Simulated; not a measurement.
Ideal-gas functions of CH₆AlIn (`[AlH2][CH2][InH2]`) at 298.15 K and 1 bar, from a frequency run at PBE0-D4/def2-TZVP.

Molar mass 159.86 g/mol, point group Cs (symmetry number 1), electronic degeneracy 1, moments of inertia 28.531, 318.476, 326.966 u Å². Harmonic wavenumbers (cm⁻¹, unscaled): 78, 108, 114, 341, 412, 436, 485, 591, 614, 677, 699, 782, 838, 898, 1353, 1806, 1809, 1908, 1912, 3050, 3128.

Use S(trans) = R[1.5 ln M + 2.5 ln T − 1.1517]; rotational temperatures θ = 24.2544 K / I; S(rot) = R[ln(√π/σ · √(T³/θAθBθC)) + 1.5]; for each mode x = 1.438777 ν̃/T, S = R[x/(eˣ − 1) − ln(1 − e⁻ˣ)] and H = RT x/(eˣ − 1); 1 cm⁻¹ = 0.0119627 kJ/mol; R = 8.31446 J/(mol·K).

Task: By hand: the entropy, in J/(mol·K).

Result: Translation 172.1. Rotation: θ = 0.8501, 0.0762, 0.0742 K, giving 110.5. Vibration, mode by mode: 16.49, 13.83, 13.39, 5.05, 3.85, 3.51, 2.92, 1.95, 1.78, 1.40, 1.29, 0.93, 0.75, 0.59, 0.09, 0.01, 0.01, 0.01, 0.01, 0.00, 0.00, in all 67.8. Electronic 0.0. Sum 350.4 J/(mol·K).

Task: By hand: H − E and G − E in kJ/mol, counted from the electronic energy.

Result: Zero-point energy ½ × 22039 × 0.0119627 = 131.8; thermal vibration 10.9; translation, rotation and pV give 4 RT = 9.9. H − E = 152.6 kJ/mol, and G − E = 152.6 − 298.15 × 350.4/1000 = 48.1 kJ/mol.

Vibration gives 19 % of the entropy, 43.7 J/(mol·K) of it from the modes under 150 cm⁻¹: soft modes count most, and the harmonic formula is weakest for them.

Wall times of runs on this molecule (9 atoms): PBE0-D4/def2-TZVP relaxation, 50 s; PBE0-D4/def2-TZVP vibrational analysis, 1.8 min. They ran on 2 threads of AMD EPYC 7R13. The hosts were shared with other jobs. The program was a development build.
